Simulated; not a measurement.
A set of 12 reactions (hydrogenolysis), with CCSD(T)/CBS values in kJ/mol:

| reaction | ΔE |
| --- | --- |
| `[BH2][Al]1[SiH2][S]1` + H₂ → `[AlH]1[SiH2][S]1` + BH₃ | -28.2 |
| `C[SiH2][SiH](F)[SiH3]` + H₂ → `F[SiH2][SiH3]` + `C[SiH3]` | -21.4 |
| `F[Si]1([SiH3])[CH2][AlH]1` + H₂ → `F[SiH]1[CH2][AlH]1` + SiH₄ | -13.0 |
| `CC1(I)BC1` + H₂ → `IC1BC1` + CH₄ | -53.5 |
| `N[SiH2]C(F)[TeH]` + H₂ → `FC([SiH3])[TeH]` + NH₃ | 38.5 |
| `CCOB(C)Cl` + H₂ → `CBOCC` + HCl | 78.3 |
| `OBCCCl` + H₂ → `BCCCl` + H₂O | 126.1 |
| `C[CH2][GeH]([SiH3])[Cl]` + H₂ → `C[CH2][GeH2][SiH3]` + HCl | 63.1 |
| `OB(O)[Se]C(F)(F)F` + H₂ → `OBO` + `FC(F)(F)[SeH]` | 36.0 |
| `[F][Mg][O][SiH3]` + H₂ → `[MgH][O][SiH3]` + H–F | 154.7 |
| `B[CH2][GeH2][SeH]` + H₂ → H₂Se + `B[CH2][GeH3]` | 41.9 |
| `C[CH2][GeH]([SiH3])[Cl]` + H₂ → `[SiH3][GeH2][Cl]` + `CC` | -23.6 |

Computed with an electronic-structure code on PBE0-D4/def2-TZVP structures; ΔE is electronic, products minus reactants. CBS: MP2 limit from def2 TZ/QZ plus the TZ coupled-cluster correction, frozen cores. This one scheme is used for every species. DFT in def2-TZVPP. B3LYP here is the variant with VWN-RPA as its local correlation; programs differ in this. def2 core potentials past Kr. For Ge, I, Mg, Se, Te outer-core shells are correlated without core-valence functions, which leaves a few kJ/mol of doubt a bond. Scalar relativity is left out up to krypton. Each species was taken in one conformer, which may not be the lowest. Close contacts that the SMILES don't draw, and that count in the energies: B···I 2.58 Å in `CC1(I)BC1`.

Give the mean, mean absolute and largest difference (level minus CCSD(T)/CBS, kJ/mol) for: PBE-D4, r2SCAN-D4, PBE0-D4, ωB97X-V, ωB97M-V, r2SCAN, PBE0, B3LYP, HF/def2-TZVPP, MP2/def2-TZVPP, SCS-MP2/def2-TZVPP, CCSD(T)/def2-TZVPP, HF/CBS(def2), MP2/CBS(def2). (Best estimate.)

Computed: 
```json
{"level": "PBE-D4", "mean": "5.2", "mean absolute": "7.3", "largest": "17.4"}
{"level": "r2SCAN-D4", "mean": "4.3", "mean absolute": "5.2", "largest": "10.5"}
{"level": "PBE0-D4", "mean": "0.6", "mean absolute": "4.3", "largest": "-11.6"}
{"level": "ωB97X-V", "mean": "-3.1", "mean absolute": "3.7", "largest": "-7.7"}
{"level": "ωB97M-V", "mean": "-2.3", "mean absolute": "3.7", "largest": "5.7"}
{"level": "r2SCAN", "mean": "2.6", "mean absolute": "4.6", "largest": "9.8"}
{"level": "PBE0", "mean": "-4.9", "mean absolute": "6.3", "largest": "-15.5"}
{"level": "B3LYP", "mean": "-10.5", "mean absolute": "10.8", "largest": "-23.0"}
{"level": "HF/def2-TZVPP", "mean": "-24.4", "mean absolute": "24.4", "largest": "-38.5"}
{"level": "MP2/def2-TZVPP", "mean": "4.0", "mean absolute": "5.5", "largest": "8.4"}
{"level": "SCS-MP2/def2-TZVPP", "mean": "-2.7", "mean absolute": "3.7", "largest": "-11.3"}
{"level": "CCSD(T)/def2-TZVPP", "mean": "-2.4", "mean absolute": "3.0", "largest": "-7.4"}
{"level": "HF/CBS(def2)", "mean": "-24.5", "mean absolute": "24.5", "largest": "-38.9"}
{"level": "MP2/CBS(def2)", "mean": "6.4", "mean absolute": "6.9", "largest": "10.9"}
```

The largest T1 diagnostic in the set is 0.016, for `[BH2][Al]1[SiH2][S]1` (customary mark 0.02).

CCSD(T)/CBS is a level of theory with its own doubt, and the functionals carry their triple-zeta basis error, so these figures describe this set and don't rank the functionals.

Wall times of runs on species here (2 to 14 atoms): PBE-D4/def2-TZVPP single point (35 runs), 0.1 to 8 s each on 2 to 4 threads, plus one NVIDIA H100 GPU for 4 of the runs; r2SCAN-D4/def2-TZVPP single point (35 runs), 0.2 to 13 s each on 2 to 4 threads, plus one NVIDIA H100 GPU for 4 of the runs; B97M-V/def2-TZVPP single point (26 runs), 0.15 to 25 s each on 2 to 4 threads; wB97M-V/def2-TZVPP single point (35 runs), 0.15 to 36 s each on 2 to 4 threads, plus one NVIDIA H100 GPU for 4 of the runs; CCSD(T)/def2-TZVPP single point (35 runs), 0.1 s to 6.3 min each on 2 to 4 threads, plus one NVIDIA H100 GPU for 6 of the runs; PBE0-D4/def2-TZVP vibrational analysis (25 runs), 0.15 s to 5 min each on 2 to 4 threads. They ran on various AMD EPYC and Arm Neoverse processors (where recorded). Some hosts and some GPUs were shared with other jobs. The program was a development build.
